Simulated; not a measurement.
Dispersion coefficients C6 (hartree bohr^6) between ground-configuration atoms and ions, from the Casimir-Polder integral (3/pi) of alpha_A(iw) alpha_B(iw). Method: scalar-relativistic Kohn-Sham, PBE, spin-unpolarised, spherical densities, finite nucleus; Fermi nuclear charge, rms radius of each element as measured or else 0.836 A^(1/3) + 0.57 fm; computed with a radial shooting solver on a logarithmic mesh with Libxc functionals. Response by self-consistent Sternheimer equations with the Hartree and adiabatic LDA kernel, the relativistic mass of each level held fixed and spin-orbit coupling left out. For heavy and open-shell atoms this level of theory can miss by tens of per cent.

\begin{tabular}{lrrrrrr}
C6 & Db2+ & Co+ & Be & Hf2+ & Ge+ & Hf \\ \hline
Db2+ & 191.6 &  &  &  &  &  \\
Co+ & 87.00 & 39.53 &  &  &  &  \\
Be & 195.2 & 88.38 & 254.1 &  &  &  \\
Hf2+ & 126.8 & 57.66 & 127.8 & 84.22 &  &  \\
Ge+ & 143.7 & 65.07 & 154.5 & 94.43 & 109.8 &  \\
Hf & 455.4 & 206.6 & 570.9 & 299.7 & 355.8 & 1295 \\
\end{tabular}

Static polarisabilities (bohr^3): Db2+ ([Rn] 5f14 6d2 7s1) 23.69, Co+ ([Ar] 3d8) 10.96, Be ([He] 2s2) 42.64, Hf2+ ([Xe] 4f14 5d2) 16.31, Ge+ ([Ar] 3d10 4s2 4p1) 19.04, Hf ([Xe] 4f14 5d2 6s2) 102.9. The combination rule 2 Ca Cb / ((alpha_b/alpha_a) Ca + (alpha_a/alpha_b) Cb) gives 57.69 for Co+-Hf2+, against 57.66 from the integral.

Timing: 6 timed runs behind this needed 0.08 to 3.5 s of wall time each (median 0.55 s), on one thread (processor not recorded).
